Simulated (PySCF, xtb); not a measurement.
Te(I)(iPr) (C3H7ITe), SMILES C([Te]I)(C)C.

GFN2-xTB (xtb) at its own geometry gives an orbital gap of 3.01 eV and a dipole moment of 6.72 D.

Coordinates come from a B3LYP-D3(BJ)/def2-SVP optimisation. The def2 effective core potentials stand for the cores of I, Te; spin–orbit coupling is left out. One conformer was computed; it need not be the lowest.

Problem. What does HF/def2-TZVP run with PySCF give? (Estimate from the structure and the level; the computed values follow.)

Solution. gap 8.79 eV (levels -8.29 and 0.49 eV), dipole 2.96 D.
